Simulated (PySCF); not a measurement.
H3Cl3HfOSi, charge -1, doublet, geometry from GFN2-xTB (such geometries of metal compounds can be far from the true shape) (the multiplicity is a formal guess) (core potentials on Hf).

Here is a job for PySCF.
```python
from pyscf import gto, scf

mol = gto.Mole()
mol.atom = '''
    Hf    0.129132    0.101364    0.142522
    Cl    1.267948    1.215831    1.788663
    Cl   -0.482923   -1.721246    1.390278
    Cl   -1.059501    1.890892   -0.656323
    O     0.636359   -0.747569   -1.498696
    Si   -0.508435   -1.423640   -2.369409
    H    -1.859721   -1.296839   -1.764920
    H    -0.207272   -2.855039   -2.524354
    H    -0.537228   -0.787936   -3.695554
'''
mol.basis = 'def2-svpd'
mol.ecp = {'Hf': 'def2-svpd'}
mol.charge = -1
mol.spin = 1
mol.verbose = 3
mol.build()

mf = scf.UHF(mol)
mf = mf.density_fit(auxbasis='def2-universal-jkfit')
mf.kernel()
```

Question: What HOMO energy does DF-HF/def2-SVPD run with PySCF give?

Answer: -1.93 eV

Question: Predict the number of basis functions from DF-HF/def2-SVPD.

Answer: 187

Question: Estimate the Mulliken (on the basis functions themselves) charges in atom order that DF-HF/def2-SVPD returns for this input.

Answer: Hf1 1.87, Cl2 -0.81, Cl3 -0.77, Cl4 -0.77, O5 -0.99, Si6 0.85, H7 -0.16, H8 -0.11, H9 -0.11

These values belong to the state on which the SCF converged, which isn't shown to be the lowest.
